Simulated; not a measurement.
The numbers below are computed, except where a source is named.
Fl I, configuration [Rn] 5f14 6d10 7s2 7p2 (a chosen configuration; the ground configuration is not known). Level of theory: Dirac Kohn-Sham, PBEsol, spin-unpolarised, spherical densities, point nucleus; open shells are shared between the two j in proportion to 2j + 1 (a radial shooting solver on a logarithmic mesh with Libxc functionals).

Unscreened Slater integrals over Kohn-Sham orbitals (cm^-1). Large and small components are both included.

\begin{tabular}{lr}
integral & value \\ \hline
F0(7p3/2,7p3/2) & 50127 \\
F2(7p3/2,7p3/2) & 26182 \\
F0(7p3/2,7p1/2) & 58267 \\
G2(7p3/2,7p1/2) & 24250 \\
F0(7p3/2,6d5/2) & 63607 \\
F2(7p3/2,6d5/2) & 18532 \\
G1(7p3/2,6d5/2) & 7703.1 \\
G3(7p3/2,6d5/2) & 6068.9 \\
F0(7p3/2,7s1/2) & 61327 \\
G1(7p3/2,7s1/2) & 22206 \\
F0(7p1/2,7p1/2) & 73756 \\
F0(7p1/2,6d5/2) & 87787 \\
G3(7p1/2,6d5/2) & 19922 \\
F0(7p1/2,7s1/2) & 81120 \\
G1(7p1/2,7s1/2) & 52833 \\
F0(6d5/2,6d5/2) & 123760 \\
F2(6d5/2,6d5/2) & 65704 \\
F4(6d5/2,6d5/2) & 44080 \\
F0(6d5/2,7s1/2) & 102720 \\
G2(6d5/2,7s1/2) & 37615 \\
F0(7s1/2,7s1/2) & 91666 \\
\end{tabular}

Time and hardware: the calculation behind this needed 0.24 s of wall time on one thread of Arm Neoverse V2. The host was shared, so the time is rough.
